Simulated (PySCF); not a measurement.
Molecule: SMILES C(O)C[SiH3], C₂H₈OSi.

Bonds (- single, = double, # triple, : aromatic): O1-C2, C2-C3, C3-Si4. O1 carries H5; C2 carries H6, H7; C3 carries H8, H9; Si4 carries H10, H11, H12.

Frames of a GFN2-xTB Langevin trajectory at 400 K; GIAO PBE0/pcSseg-1 shieldings in PySCF 2.14.0 with density-fitted response routines, gas phase, non-relativistic; equivalent atoms averaged within each frame.

Scale: 17O (336.08 ppm) vs H2O; TMS for 13C (186.93 ppm) and 29Si (349.16 ppm) and 1H (31.72 ppm) (reference shieldings calculated alike). The references are static minima.

Question: How do the shifts (ppm) fluctuate along the trajectory?

Answer: 
```tsv
time (fs)	O1	C2	C3	Si4	H6/H7	H10/H11/H12	H8/H9	H5
250	61.9	68.8	19.1	-72.5	4.89	4.72	1.31	1.28
425	61.7	60.4	22.6	-78.9	3.43	3.26	1.70	0.77
625	57.5	66.6	17.8	-78.2	3.84	4.41	1.78	0.90
800	22.5	62.9	22.2	-79.7	3.81	4.09	1.32	-1.65
1000	77.2	68.4	25.1	-81.6	4.73	4.71	2.89	-1.60
mean of frames	56.2	65.4	21.4	-78.2	4.14	4.24	1.80	-0.06
standard deviation	20.2	3.6	2.9	3.4	0.64	0.60	0.65	1.44
```

5 frames give an uncertainty of the mean of about the standard deviation over 2.2 at best, since frames this close in time may not be independent; classical motion lacks zero-point vibration, and the reference would need the same averaging.

Run times: 4 timed runs behind this (PBE0/pcSseg-1 NMR shielding; inputs of 12 atoms) took 5.8 to 6.1 s of wall time each, on one thread of Arm Neoverse V1. The hosts were shared, so the times are rough.
